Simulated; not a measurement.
An input meant for (CdSe)2 ring (Cd₂Se₂) (charge 0, singlet; scaled by 0.92).

```yaml
crystal:
  periodic: [false, false, false]
  atoms:
    - {symbol: Cd, position_ang: [-1.183227, 0.050891, -0.501502]}
    - {symbol: Se, position_ang: [-0.774037, -0.252193, 1.800621]}
    - {symbol: Cd, position_ang: [1.183227, -0.050553, 0.501547]}
    - {symbol: Se, position_ang: [0.774046, 0.251855, -1.800666]}
basis:
  gaussian: {orbitals: def2-TZVP}
magnetization: {spin_polarized: true, initial_magnetization: 1}
hamiltonian: {xc: {name: PBE0}}
scf: {omitted_lower_state_checks: [starts]}
```

```sh
$ dft run in.yaml --threads 4 --pin off --events-out ev --progress --plain --max-ram 3916MiB
```

It prints (some lines left out):

```
Error: a molecule whose nuclei and cores have a total charge of 108 cannot have a net charge of 0 together with 1 unpaired electrons
```

(1) Something in this input is off. What?

Answers

(1) The number of unpaired electrons doesn't fit the electron count. The input was rejected before any iteration.

The run behind this (4 atoms in its input) lasted 0.05 s of wall time on 4 threads of Arm Neoverse V1. The host was shared, and the program was a development build.
